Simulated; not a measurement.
Values are calculated unless marked as measured or tabulated.
Pu3+, 91 electrons, occupied as [Rn] 5f5.

Level of theory: scalar-relativistic Kohn-Sham, PBE, spin-polarised, spherical densities, finite nucleus; open shells are filled with parallel spins first (spin-orbit coupling, left out, can overturn this in heavy ions); Fermi nuclear charge, rms radius 5.8948 fm (a radial shooting solver on a logarithmic mesh with Libxc functionals).

Energy parts (eV):
total: -804037.44
kinetic: 952843.85
electron-nucleus: -2039626.54
Hartree: 296075.93
exchange-correlation: -13330.68

Orbitals (lengths in bohr, moments of r in powers of bohr; <r^-3> diverges for s and p1/2):
orbital,occ.,eigenvalue (eV),<r^-3>,<r^4>
1s up,1,-122201.8,-,1.747e-07
1s down,1,-122201.8,-,1.747e-07
2s up,1,-23061.74,-,0.00002367
2s down,1,-23061.73,-,0.00002367
2p up,3,-19032.84,52070,0.00002199
2p down,3,-19032.83,52070,0.00002199
3s up,1,-5883.377,-,0.0008334
3s down,1,-5882.853,-,0.0008333
3p up,3,-4770.162,12740,0.001009
3p down,3,-4769.614,12740,0.001009
3d up,5,-3832.454,1388,0.0007813
3d down,5,-3832.028,1388,0.0007811
4s up,1,-1537.289,-,0.01665
4s down,1,-1536.951,-,0.01665
4p up,3,-1173.693,3387,0.02334
4p down,3,-1173.414,3386,0.02333
4d up,5,-817.6276,338.0,0.02914
4d down,5,-817.3213,337.9,0.02911
4f up,7,-444.3651,76.24,0.03244
4f down,7,-443.8669,76.23,0.03234
5s up,1,-365.0051,-,0.2931
5s down,1,-363.2999,-,0.2904
5p up,3,-251.5646,818.2,0.4856
5p down,3,-249.2954,825.4,0.4804
5d up,5,-134.6229,67.08,0.9781
5d down,5,-131.7976,67.85,0.9701
5f up,5,-29.5037,7.210,7.741
5f down,0,-26.5990,7.044,9.074
6s up,1,-76.3816,-,6.708
6s down,1,-73.5170,-,6.964
6p up,3,-48.6005,138.1,15.35
6p down,3,-46.4162,131.6,16.38

The highest occupied level is 5f up at -29.504 eV. The electron density at the nucleus is 8.026e+06 e/bohr^3 (large components only). Spin moment in Bohr magnetons: 5. The spin density at the nucleus is -15.21 e/bohr^3 (1s 0.05, 2s -1.63, 3s -13.32, 4s 12.96, 5s -55.40, 6s 42.14). Summed over all electrons, <r^2> = 51.15 bohr^2, which gives a Langevin (diamagnetic) susceptibility term of -40.5 x 10^-6 cm^3/mol.

Run on one thread of a shared host, so times are rough (AMD EPYC 7R43 64-Core Processor): 0.32 s of CPU time, 0.32 s wall, 15 iterations on 2259 mesh points.
